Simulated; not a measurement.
## A basis-limit estimate, worked out

An elementary step of CH8BNS, singlet (CH₅N ([CH3][NH2]) + BH₃S ([BH2][SH]) → CH₆BN ([BH2][NH][CH3]) + H₂S; bonds formed: S2–H5; dative contacts that become bonds: B1–N6; bonds broken: B1–S2, H5–N6). “Start” is the structure reached by relaxing down from the saddle towards the reactants; PBE0-D4/def2-TZVP structures. The saddle:

B1  (-1.122, -0.455, -0.151)
S2  (-0.599, -1.389, 1.778)
H3  (-0.822, -1.278, -0.970)
H4  (-2.282, -0.213, 0.034)
H5  (-0.077, -0.061, 1.351)
N6  (-0.185, 0.720, 0.028)
C7  (1.052, 0.771, -0.730)
H8  (0.502, -2.030, 1.353)
H9  (-0.640, 1.619, 0.083)
H10  (1.605, -0.161, -0.583)
H11  (0.884, 0.884, -1.807)
H12  (1.685, 1.593, -0.388)
(Å)

Computed with an electronic-structure code (basis: def2-TZVPP and def2-QZVPP); correlated methods freeze the cores.

Energies in eV:

| quantity | saddle | start |
| --- | --- | --- |
| Hartree–Fock, triple zeta (X = 3) | -14128.44890 | -14130.25804 |
| Hartree–Fock, quadruple zeta (X = 4) | -14128.91983 | -14130.73247 |
| MP2 correlation, X = 3 | -19.66526 | -19.31664 |
| MP2 correlation, X = 4 | -21.01762 | -20.66769 |
| CCSD(T) correlation, X = 3 | -21.89115 | -21.57157 |

(1) Work out the barrier at the basis limit: extrapolate Hartree–Fock as E(X) = E∞ + A exp(−7.88 √X) and the MP2 correlation as E(X) = E∞ + B X^−2.97 (the exponents that Neese and Valeev fitted for def2-TZVPP and QZVPP), then add CCSD(T) − MP2 in triple zeta.

T1 diagnostic: at most 0.012.

## Answers

(1) Each step is linear, so take the differences first (saddle − start): Hartree–Fock 1.80914 (X = 3) and 1.81264 (X = 4); MP2 correlation -0.34862 and -0.34993; CCSD(T) correlation -0.31958.
Two points give E∞ = E(4) + w [E(4) − E(3)], with w = 1/(exp(7.88 (2 − √3)) − 1) = 0.1377 for Hartree–Fock and w = 1/((4/3)^2.97 − 1) = 0.7407 for the correlation.
Hartree–Fock: 1.81264 + 0.1377 × 0.00350 = 1.8131 eV.
MP2 correlation: -0.34993 + 0.7407 × (-0.00131) = -0.3509 eV.
CCSD(T) − MP2: -0.31958 − (-0.34862) = 0.0290 eV.
Sum: 1.8131 + (-0.3509) + 0.0290 = 1.4912 eV, or 34.39 kcal/mol. Plain CCSD(T) in triple zeta gives 1.4896 eV, so the larger basis shifts the result by 0.0016 eV.

Labels in which every atom is bracketed show which atoms are joined, not bond orders.

For scale, one of the runs: CCSD(T)/def2-TZVPP, 247 basis functions (an equivalent command: `dft run in.yaml --threads 4`). The run took 93 s on 4 CPU threads (shared host), with 5.1 GiB of host memory at its peak.
